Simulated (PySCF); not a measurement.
Heteroatom series: benzo-fused heterole. Isolated molecules, 0 K electronic values unless said otherwise. Strings in code marks are SMILES.

Computed with ωB97X-D3(BJ)/def2-TZVP // PBE0-D3(BJ)/def2-SVP (PySCF 2.14.0). All candidates: neutral, multiplicity 1. 

- HOMO = -8.42 eV
- dipole moment = 0.45 D
- adiabatic ionisation energy (no zero-point term) = 7.93 eV

Problem. Name which member has these values.
A. `C=C1C=Cc2ccccc21`
B. `[CH]1=Cc2cccc[c]2[GeH2]1`
C. `[CH]1=Cc2cccc[c]2[SnH2]1`
D. `c1ccc2occc2c1`

Solution. A, `C=C1C=Cc2ccccc21`. The others give `c1ccc2occc2c1`: -8.59 eV, 0.70 D, 8.22 eV; `[CH]1=Cc2cccc[c]2[GeH2]1`: -8.69 eV, 0.42 D, 8.16 eV; `[CH]1=Cc2cccc[c]2[SnH2]1`: -8.67 eV, 0.22 D, 8.10 eV
